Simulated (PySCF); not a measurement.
The multiplicity was assumed; other spin states weren't computed. def2 core potentials replace the inner electrons of Mo.

Delta-SCF ions had no search for a lower state. Excitations are Tamm–Dancoff values on a coarser integration grid. The basis has no diffuse functions, so Rydberg states are missing or too high.

Cartesian coordinates (Å):
```xyz
22

Mo     0.6712     0.0412     1.3798
C      2.0499     0.1532     0.1054
H      3.1417     0.2050     0.1851
H      1.6363     0.1751    -0.9224
N      1.5479     0.0235     2.8623
H      1.8954     0.0186     3.8186
O     -0.4394     1.5455     1.1497
C     -0.4573     2.7474     0.4325
H     -1.5036     3.0532     0.2551
H      0.0419     3.5490     1.0058
H      0.0509     2.6441    -0.5445
O     -0.2720    -1.5547     1.0201
C     -0.0951    -2.7665     0.3443
H     -1.0480    -3.0729    -0.1245
H      0.6773    -2.6808    -0.4434
H      0.2132    -3.5633     1.0450
C     -0.8976    -0.2672    -2.3818
C     -1.8089     0.0941    -1.4749
H     -0.3464    -1.2102    -2.2964
H     -0.6647     0.3605    -3.2490
H     -2.0321    -0.5309    -0.6044
H     -2.3608     1.0362    -1.5623
```
Charge 0, spin multiplicity 1.

Q: Estimate the S1–T1 gap (TDA), vertical ionisation energy (Delta-SCF), S1 excitation (TDA), HOMO–LUMO gap, S1 oscillator strength, total energy, HOMO and dipole moment that TPSSh-D3(BJ)/def2-TZVP // r2SCAN-D4/def2-SVP run with PySCF returns for this input.

A: 
```
Property                                      Result
--------------------------------------  ------------
S1–T1 gap (TDA)                              0.34 eV
vertical ionisation energy (Delta-SCF)       8.15 eV
S1 excitation (TDA)                          3.40 eV
HOMO–LUMO gap                                4.07 eV
S1 oscillator strength                         0.003
total energy                            -471.9738 Ha
HOMO                                        -5.95 eV
dipole moment                                 0.49 D
```
